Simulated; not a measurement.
Values are calculated unless marked as measured or tabulated.
Md XII, configuration [Rn] 5f4.

Level of theory: Dirac Kohn-Sham, LDA (Slater exchange, Perdew-Wang correlation), spin-unpolarised, spherical densities, finite nucleus; open shells are shared between the two j in proportion to 2j + 1; Fermi nuclear charge, rms radius 5.89 fm (estimated from 0.836 A^(1/3) + 0.57 fm) (a radial shooting solver on a logarithmic mesh with Libxc functionals).

Energy parts (eV):
| part | energy |
|---|---|
| total | -973049.15 |
| kinetic | 1261404.53 |
| electron-nucleus | -2558297.92 |
| Hartree | 338680.76 |
| exchange-correlation | -14836.53 |

Orbitals (lengths in bohr, moments of r in powers of bohr; r(max) is where P^2 peaks; r(90%) holds 90 % of the orbital's charge):
| orbital | occ. | eigenvalue (eV) | r(max) | <r^2> | <1/r> | r(90%) |
|---|---|---|---|---|---|---|
| 1s1/2 | 2 | -145874.6 | 0.006785 | 0.0001992 | 146.2 | 0.0221 |
| 2s1/2 | 2 | -28439.97 | 0.04186 | 0.002885 | 37.86 | 0.0777 |
| 2p1/2 | 2 | -27574.34 | 0.02892 | 0.001936 | 37.97 | 0.0666 |
| 2p3/2 | 4 | -21423.61 | 0.03910 | 0.003090 | 25.41 | 0.0819 |
| 3s1/2 | 2 | -7548.718 | 0.1189 | 0.01876 | 13.60 | 0.189 |
| 3p1/2 | 2 | -7140.824 | 0.1092 | 0.01664 | 13.54 | 0.181 |
| 3p3/2 | 4 | -5689.482 | 0.1292 | 0.02265 | 10.20 | 0.209 |
| 3d3/2 | 4 | -5044.426 | 0.09855 | 0.01679 | 10.11 | 0.186 |
| 3d5/2 | 6 | -4767.621 | 0.1037 | 0.01836 | 9.507 | 0.194 |
| 4s1/2 | 2 | -2180.044 | 0.2634 | 0.08532 | 5.841 | 0.393 |
| 4p1/2 | 2 | -1988.780 | 0.2582 | 0.08390 | 5.742 | 0.393 |
| 4p3/2 | 4 | -1592.005 | 0.2959 | 0.1094 | 4.594 | 0.448 |
| 4d3/2 | 4 | -1289.260 | 0.2823 | 0.1061 | 4.425 | 0.449 |
| 4d5/2 | 6 | -1219.152 | 0.2926 | 0.1138 | 4.212 | 0.464 |
| 4f5/2 | 6 | -820.3813 | 0.2431 | 0.1020 | 3.981 | 0.455 |
| 4f7/2 | 8 | -800.7274 | 0.2475 | 0.1055 | 3.902 | 0.462 |
| 5s1/2 | 2 | -665.3936 | 0.5328 | 0.3412 | 2.683 | 0.777 |
| 5p1/2 | 2 | -584.8576 | 0.5421 | 0.3604 | 2.579 | 0.803 |
| 5p3/2 | 4 | -477.6602 | 0.6148 | 0.4638 | 2.147 | 0.910 |
| 5d3/2 | 4 | -357.8556 | 0.6452 | 0.5385 | 1.953 | 0.993 |
| 5d5/2 | 6 | -341.2519 | 0.6669 | 0.5754 | 1.872 | 1.03 |
| 5f5/2 | 1.71429 | -202.3723 | 0.7438 | 0.8168 | 1.531 | 1.26 |
| 5f7/2 | 2.28571 | -199.0684 | 0.7554 | 0.8419 | 1.504 | 1.27 |
| 6s1/2 | 2 | -242.4556 | 1.052 | 1.324 | 1.265 | 1.52 |
| 6p1/2 | 2 | -212.9366 | 1.106 | 1.486 | 1.185 | 1.62 |
| 6p3/2 | 4 | -185.6854 | 1.249 | 1.871 | 1.021 | 1.81 |

The highest occupied level is 6p3/2 at -185.69 eV. For comparison, the ionisation energy in NIST's Atomic Spectra Database is 215 eV (theoretical). In exact Kohn-Sham theory the highest level is minus the ionisation energy, but local and semilocal functionals leave it too shallow, through self-interaction and a potential that decays too fast; potentials with the right tail come closer.

Beside tabulated values, note that spin-unpolarised runs miss the spin-polarisation part of the exchange energy of open shells.

Run time: the run behind this took 0.17 s (wall time) on one thread of Arm Neoverse V2. The host was shared with other jobs, which can slow a run.
